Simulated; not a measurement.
`C[N](C)[Sn]([OH])([N](C)C)[N](C)C`, 30 atoms. The species carries charge 0 and has multiplicity 1. Correlated methods include outer-core shells of Sn, which these sets cover unevenly. Sn: def2 effective core potential. Hardware: A = 11 threads of an AMD EPYC 7R13 on a shared host; B = 11 threads of an AMD EPYC 7R13 on a shared host and a whole NVIDIA H100 80 GB. Correlated methods freeze the cores.

(1) Give the basis size and wall time and peak host memory of each of these runs. RKS BLYP-D4/def2-TZVPP energy [B]; RKS ωB97M-V/def2-SVP energy [A]; RKS PBE0-D4/def2-TZVP relaxation (14 steps) [B]; RKS PBE-QIDH (frozen core)/def2-TZVPP energy [B]; RKS PBE0-D4/def2-QZVPP energy [B]; RKS ωB97M-V/def2-TZVPP energy and forces [B]; RKS ωB97M-V/def2-QZVPP energy [B]; RHF-CCSD(T)/def2-SVP energy [B]; RHF-MP2/def2-QZVPP energy [B]; RKS HSE06 (plane-wave form)-D4/def2-TZVPP energy [B]; RKS PBE0-D4/def2-SVP energy [A]; RHF-CCSD(T)/def2-TZVPP energy [B]. (Estimate.)

Answers

(1) Computed: Other jobs shared the machine, so times are rough.

| level | job | functions | wall time | peak host memory (GiB) |
| --- | --- | --- | --- | --- |
| RKS PBE0-D4/def2-SVP | energy [A] | 261 | 3.3 s | 2 |
| RKS BLYP-D4/def2-TZVPP | energy [B] | 626 | 6.5 s | 1.2 |
| RKS HSE06 (plane-wave form)-D4/def2-TZVPP | energy [B] | 626 | 7 s | 2 |
| RKS PBE0-D4/def2-QZVPP | energy [B] | 1222 | 8 s | 2 |
| RKS ωB97M-V/def2-SVP | energy [A] | 261 | 8.5 s | 2.1 |
| RKS ωB97M-V/def2-TZVPP | energy and forces [B] | 626 | 8.5 s | 2 |
| RKS PBE-QIDH (frozen core)/def2-TZVPP | energy [B] | 626 | 9 s | 4 |
| RHF-MP2/def2-QZVPP | energy [B] | 1222 | 10 s | 2.1 |
| RHF-CCSD(T)/def2-SVP | energy [B] | 261 | 10 s | 2 |
| RKS ωB97M-V/def2-QZVPP | energy [B] | 1222 | 11 s | 2 |
| RKS PBE0-D4/def2-TZVP | relaxation (14 steps) [B] | 474 | 35 s | 1.3 |
| RHF-CCSD(T)/def2-TZVPP | energy [B] | 626 | 2.1 min | 3.8 |
